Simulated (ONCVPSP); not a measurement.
# Scattering properties, ONCV potential for potassium (K)

ONCVPSP 4.0.1 input, shortened (lines: element, Z, core and valence counts, functional; n l f; lmax; l rc ep ncon nbas qcut; lloc lpopt rc5 dvloc0; l nproj debl; icmod fcfact rcfact), PBE, scalar-relativistic:

```
  K 19.00    3    2        4      upf
    1    0    2.00
    2    0    2.00
    2    1    6.00
    3    0    2.00
    3    1    6.00
    2
    0    1.25    0.00    4    7    6.00
    1    1.85    0.00    3    7    8.90
    2    2.00    0.15    5    9    4.90
    4    2    0.85    3.00
    0    2    1.90
    1    2    0.90
    2    2    2.90
    1    0.45    0.00
```

In the p channel the program set the typed energies aside and used -0.914, 0.250 Ha. In the d channel the program set the typed energies aside and used 0.050, 2.950 Ha.

The phase is arctan(r·R′/R) of the radial function R(r), unwrapped; energies in Ha, scanned from -3 to 5 Ha. A pole is an energy at which the radial function vanishes at the test radius. The pseudo phase is shifted by a multiple of π to meet the all-electron one at the reference energy, and phase errors are pseudo minus all-electron; the curves can meet again beyond the range given. Levels narrower than the energy grid can be missing from the lists of poles.

```
channel  radius (bohr)  reference energy (Ha)  poles, all-electron  poles, pseudo  unbroken range about the reference energy with phases within 0.05 rad  phase error 1 Ha above the reference energy (rad)
      s           1.27                  -1.52                 1.79           1.79                                                        the whole range                                             -0.000
      p           1.88                  -0.91                -0.25          -0.25                                                        the whole range                                             +0.000
      d           2.03                   0.05           0.62, 4.81     0.62, 4.80                                                        the whole range                                             -0.001
```

Phases in the s channel:

```tsv
E (Ha)	all-electron	pseudo
-2.98	0.113	0.112
-2.76	-0.100	-0.101
-2.54	-0.318	-0.319
-2.32	-0.523	-0.523
-2.10	-0.701	-0.701
-1.88	-0.848	-0.848
-1.66	-0.969	-0.969
-1.44	-1.066	-1.066
-1.22	-1.145	-1.145
-1.00	-1.210	-1.210
-0.78	-1.265	-1.265
-0.56	-1.311	-1.311
-0.34	-1.350	-1.350
-0.12	-1.384	-1.384
0.10	-1.415	-1.415
0.32	-1.441	-1.441
0.54	-1.465	-1.465
0.76	-1.487	-1.487
0.98	-1.507	-1.508
1.20	-1.526	-1.526
1.42	-1.544	-1.544
1.64	-1.560	-1.560
1.86	-1.576	-1.576
2.08	-1.591	-1.591
2.30	-1.605	-1.606
2.52	-1.620	-1.620
2.74	-1.634	-1.635
2.96	-1.648	-1.649
3.18	-1.662	-1.663
3.40	-1.677	-1.678
3.62	-1.692	-1.693
3.84	-1.707	-1.709
4.06	-1.723	-1.726
4.28	-1.740	-1.744
4.50	-1.758	-1.763
4.72	-1.777	-1.784
4.94	-1.798	-1.807
```

Run time: the ONCVPSP run behind this took 4.2 s (wall time) on one thread (processor not recorded).
